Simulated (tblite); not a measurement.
C₅H₁₁N₂, charge -1, singlet, geometry from GFN2-xTB (a state made from the parent by changing its charge); tblite with GFN1-xTB.

Input for tblite:
```
$ tblite run mol.xyz --method gfn1 --charge -1 --spin 0 --spin-polarized --json tblite.json --no-restart

# file mol.xyz
18

C      2.43514295     0.88469439     0.24960164
C      1.25202252    -0.05707658     0.05223862
N      1.59908052    -1.26757258    -0.30472766
N      0.09127460     0.52595407     0.28490719
C     -1.10958479    -0.23665400     0.14122902
C     -2.20885540     0.42007346     0.98949263
C     -1.58345379    -0.30932002    -1.32776609
H      2.45538335     1.25168778     1.27588481
H      3.36009280     0.35321257     0.03469764
H      2.34458646     1.74425018    -0.41447242
H      0.78004090    -1.87455714    -0.42006049
H     -1.00531338    -1.29150821     0.49975368
H     -2.35369294     1.44633356     0.65881731
H     -1.90553040     0.43844084     2.03408503
H     -3.15238990    -0.12281531     0.90124306
H     -2.50955621    -0.88225716    -1.42190283
H     -1.74677290     0.69874870    -1.70597817
H     -0.81096246    -0.78050967    -1.93209930
```

What the program printed (banner, timings and long lists left out):

```
xTB calculator
 | screened Coulomb repulsion
 | Coulomb electrostatics
 |  * isotropic Klopman-Ohno-Mataga-Nishimoto electrostatics
 |  * onsite third-order electrostatics
 | DFT-D3(BJ) dispersion correction
 | Interactions (1)
 | [1] spin polarization

halogen bonding energy    0.0000000000000E+00 Eh
repulsion energy          2.8519825836958E-01 Eh
dispersion energy        -6.9288927322465E-03 Eh
interaction energy        0.0000000000000E+00 Eh
number of electrons       4.2000000000000E+01 e
integral cutoff           1.9731147476801E+01 bohr

------------------------------------------------------------
  cycle        total energy    energy error   density error
------------------------------------------------------------
      1     -22.91565872239  -2.3193928E+01   4.5193993E-01
      2     -23.08860581598  -1.7294709E-01   2.4780892E-01
      3     -23.09491723492  -6.3114189E-03   8.0764016E-02
      4     -23.09602900170  -1.1117668E-03   1.1964658E-02
      5     -23.09656188298  -5.3288128E-04   1.6162387E-03
      6     -23.09657347993  -1.1596950E-05   5.0709157E-04
      7     -23.09657411930  -6.3936940E-07   1.1747635E-04
      8     -23.09657416295  -4.3659409E-08   4.0146689E-05
      9     -23.09657416501  -2.0513014E-09   1.9725564E-05
------------------------------------------------------------

electronic energy        -2.3374843530643E+01 Eh
total energy             -2.3096574165006E+01 Eh

Post processing:
 | Mayer-Wiberg bond orders

[Info] JSON dump of results written to 'tblite.json'
```
